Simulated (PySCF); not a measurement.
Gas-phase reaction: 2 GaCl₂ + 3 C₄H₁₀ (n-butane) → 2 Ga(CH₃)₃ + 2 CH₄ + 2 t-C₂H₂Cl₂

Method: PySCF energies plus ideal-gas RRHO corrections (1 bar). † marks an energy on the PBE0/def2-TZVP geometry and frequencies; other levels use their own. MP2 freezes the core. 6-31G* has spherical d functions here. Open shells (unrestricted): GaCl₂ (multiplicity 2); the rest are closed-shell singlets. Ga: all electrons, no relativistic terms. GaCl₂: computed as isolated molecules; such fragments, hydroxides, amides, oligomers or adducts are transient or little studied in the gas. MP2 isn't extrapolated to the basis-set limit.

ωB97M-V/def2-TZVP† gives ΔH°(298 K) = 518 kJ.

Q: What do PBE0/def2-SVP†, MP2/def2-SVP†, HF/6-31G* give?

A: PBE0/def2-SVP†: 614 kJ; MP2/def2-SVP†: 608 kJ; HF/6-31G*: 683 kJ. For scale, ΔH°(298 K) is 518 kJ at this level, 527 kJ at ωB97X-V/def2-TZVP†, and runs from 463 to 683 kJ over the 17 levels computed.
